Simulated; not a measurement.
Starting geometry of a relaxation: Se2Zn2, start arrangement: tetrahedron, atoms in the order Zn-Se-Zn-Se.

```xyz
4

Zn     0.0000     0.0000     1.4367
Se     1.3654     0.0000    -0.4789
Zn    -0.6827     1.1825    -0.4789
Se    -0.6827    -1.1825    -0.4789
```
Charge 0, spin multiplicity 1.

Problem. Where does a relaxation with PBE-D3(BJ)/def2-TZVP, restricted as run take it?

Solution. After 6 energy evaluations the energy has fallen by 58.2 kJ/mol and the network of the start is kept, and the end is three-dimensional, 6 bonds (2 Se with 3 neighbours, 2 Zn with 3 neighbours). The end point (C2v): first-order saddle, 68i cm⁻¹. The lowest imaginary mode moves mainly Zn3, Zn1, Se4, Se2. The symmetry of the start probably held the run here.
Followed downhill from there, the structure relaxes by a further 95.4 kJ/mol and now the atoms rearrange to a network that is planar, 4 bonds (2 Se with 2 neighbours, 2 Zn with 2 neighbours). No longer counted as bonds: Zn1–Se2 (2.58 → 3.42 Å), Zn3–Se4 (2.58 → 3.42 Å). The end point (C2v): minimum.

Final geometry:
```xyz
4

Zn    -0.9728    -0.0036     1.4192
Se     0.9582    -0.0218    -1.3983
Zn    -0.0188     1.7204    -0.0186
Se     0.0334    -1.6949    -0.0023
```

Another start of this set ends 102.8 kJ/mol lower at this level (planar, 5 bonds (2 Se with 2 neighbours, 2 Zn with 3 neighbours); D2h). The multiplicity was held at 1; other spin states were not compared, and one may lie lower. Bonds are judged by distance (1.2 times the sum of covalent radii, 1.32 for bridging hydrogen, 1.5 where pieces are held stiffly; atoms across a flat four-ring of two O, N, S or halogen bridges, and doubly bridged s-block atoms, are not joined).
